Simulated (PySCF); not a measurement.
Compound: [W(NCO)(CO)5]-, C6NO6W (charge -1 and singlet state).
SMILES: `O=C=[N][W-](<-[C-]#[O+])(<-[C-]#[O+])(<-[C-]#[O+])(<-[C-]#[O+])<-[C-]#[O+]`

The closed-shell ground state was solved at several levels (PySCF, density fitting, gas phase). Isolated species at its PBE0-D3(BJ)/def2-SVP geometry, gas phase. Atoms past krypton carry effective core potentials; spin–orbit coupling is left out. The geometry's basis has no diffuse functions, a weakness for an anion. No diffuse functions stand in pcSseg-1 (def2-TZVP on W), which bears on an anion's orbital energies.

```tsv
level	basis functions	total energy (Eh)	HOMO (eV)	LUMO (eV)	gap (eV)
B3LYP/pcSseg-1 (def2-TZVP on W)	261	-802.0670	-1.98	1.61	3.59
PBE0/pcSseg-1 (def2-TZVP on W)	261	-801.2217	-2.18	1.78	3.96
```

Task: What might PBE0/def2-SVPD (313 basis functions) give for the same quantities?

Result: Total energy -800.7473 Eh, HOMO -2.37 eV, LUMO 1.60 eV, gap 3.97 eV.

Timing: 3 timed runs behind this (inputs of 14 atoms) took 99 s to 3.4 min of wall time each, on one thread of Intel Xeon Platinum 8259CL. The hosts were shared with other jobs.
